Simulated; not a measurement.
Ionisation ladder of californium, from Cf22+ to Cf43+. Each ion is in the ground configuration listed by NIST, and IE = E(next ion) - E(this ion). Calculated with a radial shooting solver on a logarithmic mesh with Libxc functionals: scalar-relativistic Kohn-Sham, LDA (Slater exchange, VWN5 correlation), spin-polarised, spherical densities, finite nucleus; open shells are filled with parallel spins first (spin-orbit coupling, left out, can overturn this in heavy ions); Fermi nuclear charge, rms radius 5.84 fm (estimated from 0.836 A^(1/3) + 0.57 fm).

Cf22+: configuration [Xe] 4f14 5d8; E (hartree) -32730.4036; IE, Delta-SCF (eV) 604.85; IE, NIST (eV) 597; kind theory; error (eV) +7.8
Cf23+: configuration [Xe] 4f14 5d7; E (hartree) -32708.1759; IE, Delta-SCF (eV) 636.17; IE, NIST (eV) 630; kind theory; error (eV) +6.2
Cf24+: configuration [Xe] 4f14 5d6; E (hartree) -32684.7970; IE, Delta-SCF (eV) 667.72; IE, NIST (eV) 662; kind theory; error (eV) +5.7
Cf25+: configuration [Xe] 4f14 5d5; E (hartree) -32660.2586; IE, Delta-SCF (eV) 707.36; IE, NIST (eV) 695; kind theory; error (eV) +12.4
Cf26+: configuration [Xe] 4f14 5d4; E (hartree) -32634.2638; IE, Delta-SCF (eV) 740.22; IE, NIST (eV) 744; kind theory; error (eV) -3.8
Cf27+: configuration [Xe] 4f14 5d3; E (hartree) -32607.0613; IE, Delta-SCF (eV) 773.36; IE, NIST (eV) 778; kind theory; error (eV) -4.6
Cf28+: configuration [Xe] 4f14 5d2; E (hartree) -32578.6407; IE, Delta-SCF (eV) 806.76; IE, NIST (eV) 814; kind theory; error (eV) -7.2
Cf29+: configuration [Xe] 4f14 5d1; E (hartree) -32548.9929; IE, Delta-SCF (eV) 840.35; IE, NIST (eV) 847; kind theory; error (eV) -6.7
Cf30+: configuration [Xe] 4f14; E (hartree) -32518.1106; IE, Delta-SCF (eV) 1032.3; IE, NIST (eV) 1010; kind theory; error (eV) +22.3
Cf31+: configuration [Kr] 4d10 4f14 5s2 5p5; E (hartree) -32480.1725; IE, Delta-SCF (eV) 1068.8; IE, NIST (eV) 1050; kind theory; error (eV) +18.8
Cf32+: configuration [Kr] 4d10 4f14 5s2 5p4; E (hartree) -32440.8955; IE, Delta-SCF (eV) 1105.0; IE, NIST (eV) 1090; kind theory; error (eV) +15.0
Cf33+: configuration [Kr] 4d10 4f14 5s2 5p3; E (hartree) -32400.2859; IE, Delta-SCF (eV) 1149.4; IE, NIST (eV) 1120; kind theory; error (eV) +29.4
Cf34+: configuration [Kr] 4d10 4f14 5s2 5p2; E (hartree) -32358.0445; IE, Delta-SCF (eV) 1186.8; IE, NIST (eV) 1250; kind theory; error (eV) -63.2
Cf35+: configuration [Kr] 4d10 4f14 5s2 5p1; E (hartree) -32314.4290; IE, Delta-SCF (eV) 1224.0; IE, NIST (eV) 1300; kind theory; error (eV) -76.0
Cf36+: configuration [Kr] 4d10 4f14 5s2; E (hartree) -32269.4481; IE, Delta-SCF (eV) 1429.7; IE, NIST (eV) 1420; kind theory; error (eV) +9.7
Cf37+: configuration [Kr] 4d10 4f14 5s1; E (hartree) -32216.9062; IE, Delta-SCF (eV) 1473.6; IE, NIST (eV) 1470; kind theory; error (eV) +3.6
Cf38+: configuration [Kr] 4d10 4f14; E (hartree) -32162.7542; IE, Delta-SCF (eV) 1752.0; IE, NIST (eV) 1620; kind theory; error (eV) +132.0
Cf39+: configuration [Kr] 4d10 4f13; E (hartree) -32098.3711; IE, Delta-SCF (eV) 1823.4; IE, NIST (eV) 1700; kind theory; error (eV) +123.4
Cf40+: configuration [Kr] 4d10 4f12; E (hartree) -32031.3607; IE, Delta-SCF (eV) 1895.9; IE, NIST (eV) 1790; kind theory; error (eV) +105.9
Cf41+: configuration [Kr] 4d10 4f11; E (hartree) -31961.6871; IE, Delta-SCF (eV) 1969.3; IE, NIST (eV) 1880; kind theory; error (eV) +89.3
Cf42+: configuration [Kr] 4d10 4f10; E (hartree) -31889.3151; IE, Delta-SCF (eV) 2043.7; IE, NIST (eV) 1960; kind theory; error (eV) +83.7
Cf43+: configuration [Kr] 4d10 4f9; E (hartree) -31814.2103; IE, Delta-SCF (eV) 2119.0; IE, NIST (eV) 2050; kind theory; error (eV) +69.0

Reference values: NIST Atomic Spectra Database (exp. = measured, semi-emp. = semi-empirical, theory = theoretical value adopted there). The ionisation energy per charge of the ion left behind rises most, in proportion, at Cf30+ ([Xe] 4f14), from 28.012 to 33.302 eV. Open shells are spherical and high-spin; term and fine-structure splittings are not resolved. Spin-orbit splitting is averaged out at the scalar-relativistic level.

Cost: 23 timed runs behind this needed 0.22 to 0.29 s of wall time each (median 0.25 s), on one thread (processor not recorded).
